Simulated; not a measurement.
Results of a calculation; reference values are marked as such.
C, 6 electrons, occupied as [He] 2s2 2p2 (the NIST ground configuration).

Level of theory: non-relativistic Kohn-Sham, BP86, spin-polarised, spherical densities, point nucleus; open shells are filled with parallel spins first (a radial shooting solver on a logarithmic mesh with Libxc functionals).

Energy parts (hartree):
total: -37.84358
kinetic: 37.71514
electron-nucleus: -88.15925
Hartree: 17.78903
exchange-correlation: -5.18850

Orbitals (lengths in bohr, moments of r in powers of bohr; <r^-3> diverges for s and p1/2; r(max) is where P^2 peaks):
orbital  occ.  eigenvalue (hartree)    <r^4>  r(max)  <r^-3>
1s up       1             -10.04728  0.02631  0.1741       -
1s down     1             -10.01819  0.02587  0.1739       -
2s up       1              -0.53933    16.67   1.206       -
2s down     1              -0.44264    20.16   1.226       -
2p up       2              -0.22613    37.92   1.186   1.777
2p down     0              -0.13768    70.40   1.242   1.541

The highest occupied level is 2p up at -6.153 eV. Spin moment in Bohr magnetons: 2. The density falls to 0.001 e/bohr^3 at r = 3.64 bohr. For comparison, the ionisation energy in NIST's Atomic Spectra Database is 11.260 eV (measured). In exact Kohn-Sham theory the highest level is minus the ionisation energy, but local and semilocal functionals leave it too shallow, through self-interaction and a potential that decays too fast; potentials with the right tail come closer. The spin density at the nucleus is -0.0134 e/bohr^3 (1s -0.2387, 2s 0.2253), a Fermi contact field of -0.703 T.

Timing: the calculation behind this needed 0.05 s (wall time) on one thread (processor not recorded).
